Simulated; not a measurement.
Results of a calculation; reference values are marked as such.
Neutral copernicium, configuration [Rn] 5f14 6d10 7s1 7d1 (a chosen configuration; the ground configuration is not known). Code: a radial shooting solver on a logarithmic mesh with Libxc functionals. Model: scalar-relativistic Kohn-Sham, PW91, spin-polarised, spherical densities, point nucleus; open shells are filled with parallel spins first (spin-orbit coupling, left out, can overturn this in heavy ions).

Local quantities along the radius. ELF = 1/(1 + alpha^2) is the electron localisation function; alpha = (tau - tau_W)/tau_unif compares the Pauli kinetic energy density with that of the uniform gas (summed over spins); -r V(r) is the screened charge that the Kohn-Sham potential of spin up presents (atomic units); r v_xc is r times the local exchange-correlation potential of spin up (hartree bohr). tau is taken from the large components.

r (bohr)	ELF	alpha	-r V(r)	r v_xc
0.001087	1.000	0.01843	111.0	-0.2291
0.001546	0.999	0.02663	110.6	-0.2698
0.002216	0.998	0.04206	110.0	-0.3190
0.00315	0.995	0.07317	109.1	-0.3718
0.004516	0.978	0.1483	108.0	-0.4248
0.006421	0.894	0.3437	106.4	-0.4678
0.009203	0.579	0.8525	104.3	-0.4989
0.01309	0.333	1.415	101.5	-0.5307
0.01861	0.490	1.020	98.00	-0.6410
0.02667	0.742	0.5896	93.33	-0.8085
0.03792	0.658	0.7217	87.57	-0.8863
0.05436	0.349	1.365	80.32	-0.8977
0.07729	0.595	0.8243	71.99	-1.125
0.1099	0.626	0.7723	62.45	-1.245
0.1575	0.352	1.357	51.80	-1.218
0.224	0.695	0.6626	41.26	-1.526
0.321	0.392	1.244	31.03	-1.343
0.4565	0.535	0.9318	22.10	-1.437
0.6491	0.578	0.8538	14.40	-1.501
0.9303	0.444	1.119	8.608	-1.337
1.323	0.568	0.8718	4.926	-1.276
1.896	0.480	1.042	2.780	-1.131
2.696	0.288	1.573	1.738	-0.8777
3.864	0.034	5.360	1.128	-0.5501
5.495	0.006	12.48	0.5964	-0.2014
7.813	0.062	3.884	0.8179	-0.6132
11.2	0.083	3.332	0.7621	-0.7032
15.92	0.021	6.901	0.4322	-0.4240
22.82	0.001	28.99	0.4858	-0.4855

On this mesh the ELF has minima near r = 0.013, 0.054, 0.16, 0.38, 0.93, 4.6 bohr, which separate the shells, and maxima near 0.032 (0.75), 0.092 (0.69), 0.22 (0.69), 0.54 (0.65), 1.3 (0.57).

Self-consistent cycle (total energy in hartree, residual of the potential): 1: -47072.97406, 2e+01; 2: -47076.94412, 1e+01; 3: -47073.85470, 2e+00; 4: -47072.73803, 2e-01; 5: -47072.75001, 2e-02; 6: -47072.75778, 8e-03; 7: -47072.75814, 2e-03; 8: -47072.75818, 7e-04; 9: -47072.75820, 1e-04; 10: -47072.75819, 5e-05; 11: -47072.75819, 3e-05; 12: -47072.75819, 3e-06; 13: -47072.75819, 3e-06; 14: -47072.75819, 4e-07; 15: -47072.75819, 1e-07; 16: -47072.75819, 9e-08; 17: -47072.75819, 4e-08; 18: -47072.75819, 7e-09.

The run behind this took 0.52 s of wall time on one thread of Arm Neoverse V2. The host was shared with other jobs.
